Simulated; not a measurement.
Relaxation of Cu(IMe)F (C5H8CuFN2) with RKS PBE-D4/def2-SVP.

```sh
$ dft run in.yaml --threads 4 --pin off --events-out ev --progress --plain --max-ram 4787MiB
```

```yaml
crystal:
  periodic: [false, false, false]
  atoms:
    - {symbol: Cu, position_ang: [0.111030, -0.107980, -2.413630]}
    - {symbol: C, position_ang: [0.028140, -0.028670, -0.518130]}
    - {symbol: N, position_ang: [0.662200, 0.846850, 0.296620]}
    - {symbol: C, position_ang: [1.545970, 1.893220, -0.134280]}
    - {symbol: C, position_ang: [0.346420, 0.603780, 1.604590]}
    - {symbol: C, position_ang: [-0.504720, -0.448380, 1.614200]}
    - {symbol: N, position_ang: [-0.688390, -0.822330, 0.311860]}
    - {symbol: C, position_ang: [-1.529060, -1.911350, -0.098950]}
    - {symbol: H, position_ang: [1.139200, 2.870110, 0.133580]}
    - {symbol: H, position_ang: [2.526180, 1.777290, 0.331060]}
    - {symbol: H, position_ang: [1.651070, 1.833040, -1.217410]}
    - {symbol: H, position_ang: [0.744520, 1.186800, 2.409140]}
    - {symbol: H, position_ang: [-0.984020, -0.950770, 2.428820]}
    - {symbol: H, position_ang: [-1.479420, -1.996420, -1.184150]}
    - {symbol: H, position_ang: [-1.188790, -2.844980, 0.352150]}
    - {symbol: H, position_ang: [-2.562330, -1.728560, 0.201040]}
    - {symbol: F, position_ang: [0.182020, -0.171660, -4.116510]}
basis:
  gaussian: {orbitals: def2-SVP}
hamiltonian: {xc: pbe, dispersion: d4}
scf: {lower_state_search: "off"}
output: {orbitals: {seedname: orbitals}}
relax: {f_tol: 0.02, max_steps: 100}
```

It took 14 s on 4 threads of Intel Xeon Platinum 8259CL on a shared host.

Positions (Å) and forces (eV/Å) at steps 1, 2, 3, 4 of 4:

```xyz
17
step=1 energy=-55620.2649 eV
Cu    0.111   -0.108   -2.414   -0.078    0.070    1.939
C     0.028   -0.029   -0.518    0.097   -0.092   -2.132
N     0.662    0.847    0.297    0.123    0.131    0.036
C     1.546    1.893   -0.134   -0.019   -0.008   -0.055
C     0.346    0.604    1.605    0.097    0.162    0.337
C    -0.505   -0.448    1.614   -0.135   -0.125    0.342
N    -0.688   -0.822    0.312   -0.109   -0.142    0.036
C    -1.529   -1.911   -0.099    0.011    0.016   -0.051
H     1.139    2.870    0.134   -0.196    0.539    0.110
H     2.526    1.777    0.331    0.543   -0.045    0.214
H     1.651    1.833   -1.217    0.024   -0.065   -0.573
H     0.745    1.187    2.409    0.322    0.475    0.706
H    -0.984   -0.951    2.429   -0.391   -0.406    0.713
H    -1.479   -1.996   -1.184    0.054   -0.008   -0.581
H    -1.189   -2.845    0.352    0.169   -0.522    0.208
H    -2.562   -1.729    0.201   -0.570    0.075    0.127
F     0.182   -0.172   -4.117    0.058   -0.053   -1.377
17
step=2 energy=-55620.4054 eV
Cu    0.113   -0.110   -2.398   -0.051    0.046    1.149
C     0.028   -0.028   -0.521    0.050   -0.045   -1.044
N     0.665    0.851    0.306    0.063    0.085    0.136
C     1.550    1.901   -0.145    0.039    0.046   -0.064
C     0.350    0.609    1.629    0.031    0.059    0.167
C    -0.509   -0.453    1.638   -0.049   -0.042    0.169
N    -0.692   -0.825    0.321   -0.073   -0.076    0.137
C    -1.535   -1.917   -0.110   -0.036   -0.050   -0.062
H     1.145    2.894    0.116   -0.053    0.145    0.028
H     2.550    1.788    0.309    0.145   -0.013    0.051
H     1.638    1.824   -1.241   -0.009   -0.035   -0.156
H     0.756    1.201    2.447    0.078    0.114    0.168
H    -0.995   -0.964    2.467   -0.093   -0.098    0.169
H    -1.471   -1.982   -1.209    0.029    0.017   -0.159
H    -1.195   -2.870    0.331    0.046   -0.140    0.050
H    -2.585   -1.739    0.182   -0.153    0.021    0.031
F     0.187   -0.178   -4.123    0.035   -0.033   -0.770
17
step=3 energy=-55620.4389 eV
Cu    0.114   -0.112   -2.371   -0.008    0.007    0.146
C     0.027   -0.027   -0.520    0.006   -0.002   -0.098
N     0.666    0.854    0.318    0.019    0.032    0.080
C     1.551    1.905   -0.155    0.015    0.010   -0.034
C     0.353    0.611    1.648   -0.020   -0.027   -0.039
C    -0.510   -0.456    1.657    0.022    0.025   -0.039
N    -0.694   -0.826    0.332   -0.027   -0.027    0.080
C    -1.539   -1.918   -0.120   -0.008   -0.016   -0.034
H     1.149    2.906    0.102    0.003   -0.017    0.002
H     2.564    1.795    0.283   -0.019   -0.002   -0.006
H     1.616    1.811   -1.257   -0.003    0.001    0.021
H     0.762    1.205    2.471    0.000   -0.001   -0.006
H    -0.998   -0.971    2.490    0.000    0.000   -0.006
H    -1.460   -1.959   -1.225   -0.001    0.002    0.021
H    -1.199   -2.884    0.307   -0.003    0.019   -0.005
H    -2.597   -1.745    0.164    0.017    0.001    0.000
F     0.196   -0.189   -4.125    0.005   -0.005   -0.083
17
step=4 energy=-55620.4394 eV
Cu    0.114   -0.112   -2.366   -0.001    0.000   -0.002
C     0.026   -0.026   -0.520    0.005   -0.002   -0.013
N     0.666    0.855    0.319    0.001    0.005    0.019
C     1.550    1.905   -0.155    0.001    0.002   -0.006
C     0.353    0.611    1.648   -0.001    0.000   -0.006
C    -0.510   -0.455    1.657    0.002    0.000   -0.006
N    -0.695   -0.827    0.333   -0.006   -0.002    0.019
C    -1.539   -1.918   -0.122   -0.002   -0.002   -0.006
H     1.150    2.906    0.104    0.002   -0.003    0.001
H     2.564    1.793    0.280   -0.002    0.000   -0.002
H     1.613    1.812   -1.257   -0.002    0.000    0.004
H     0.762    1.204    2.471   -0.002   -0.002   -0.003
H    -0.998   -0.971    2.490    0.002    0.002   -0.003
H    -1.460   -1.957   -1.225    0.000    0.001    0.004
H    -1.199   -2.883    0.304   -0.001    0.002   -0.001
H    -2.596   -1.745    0.164    0.003   -0.001    0.000
F     0.198   -0.192   -4.124    0.000   -0.001    0.002
```
